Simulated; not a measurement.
Reactions of `[Br][GaH][Br]`.

Gas-phase electronic energies from the program, PBE0-D4/def2-TZVP geometries. CCSD(T)/CBS adds triple-zeta CCSD(T) − MP2 to the extrapolated MP2 energy (def2 sets, frozen cores). This one scheme is used for every species. DFT in def2-TZVPP. def2 core potentials past Kr. For Au, Br, Ga outer-core shells are correlated without core-valence functions, which leaves a few kJ/mol of doubt a bond. Scalar relativity is left out up to krypton. One conformer a species, not always the lowest. Close contacts that the SMILES don't draw, and that count in the energies: Ga···F 2.17 Å in `FC([SiH3])[O][GaH][Br]`.

```csv
reaction,CCSD(T)/CBS(def2) (kcal/mol)
`[Br][GaH][Br]` + `NB(N)O[SiH3]` → `[SiH3][O][Ga]([Br])[Br]` + `NBN`,?
`[Br][GaH][Br]` + `OC(F)[SiH3]` → `FC([SiH3])[O][GaH][Br]` + HBr,?
`[Br][GaH][Br]` + `FC([SiH3])O[SiH3]` → `FC([SiH3])[O][GaH][Br]` + `[SiH3]Br`,12.2
`[Br][GaH][Br]` + `NC(O)BF` → `[NH2][Ga]([Br])[Br]` + `OCBF`,-24.2
`[Br][GaH][Br]` + `O[SiH2][Si](F)(Cl)Cl` → `[Cl][Ga]([Br])[Br]` + `O[SiH2][SiH](F)Cl`,?
`[Br][GaH][Br]` + HCl → `[Cl][GaH][Br]` + HBr,2.8
`[Br][GaH][Br]` + `CNC` → `C[N](C)[GaH][Br]` + HBr,17.0
`[Br][GaH][Br]` + `O[SiH3]` → `[SiH3][O][GaH][Br]` + HBr,11.6
`[Br][GaH][Br]` + `C[N](C)[Au]` → `C[N](C)[Ga]([Br])[Br]` + `[AuH]`,-32.9
`[Br][GaH][Br]` + H₂ → `[GaH2][Br]` + HBr,27.1
```

Fill in the missing values. (An estimate is asked.)

The calculation gave: `[Br][GaH][Br]` + `NB(N)O[SiH3]` → `[SiH3][O][Ga]([Br])[Br]` + `NBN`: +9.4 kcal/mol; `[Br][GaH][Br]` + `OC(F)[SiH3]` → `FC([SiH3])[O][GaH][Br]` + HBr: +14.6 kcal/mol; `[Br][GaH][Br]` + `O[SiH2][Si](F)(Cl)Cl` → `[Cl][Ga]([Br])[Br]` + `O[SiH2][SiH](F)Cl`: -0.5 kcal/mol.

Largest T1 diagnostic: 0.029, for `C[N](C)[Au]`, so its coupled-cluster energy is less sure.

Wall times of runs on species here (2 to 12 atoms): PBE0-D4/def2-TZVPP single point (26 runs), 0.05 to 13 s each on 2 to 4 threads, plus one NVIDIA H100 GPU for 3 of the runs; PBE0-D4/def2-TZVP vibrational analysis (21 runs), 0.15 s to 3.4 min each on 2 to 4 threads, plus one NVIDIA H100 GPU for 4 of the runs. They ran on various AMD EPYC and Arm Neoverse processors (where recorded). Some hosts and some GPUs were shared, so the times are rough. The program was a development build.
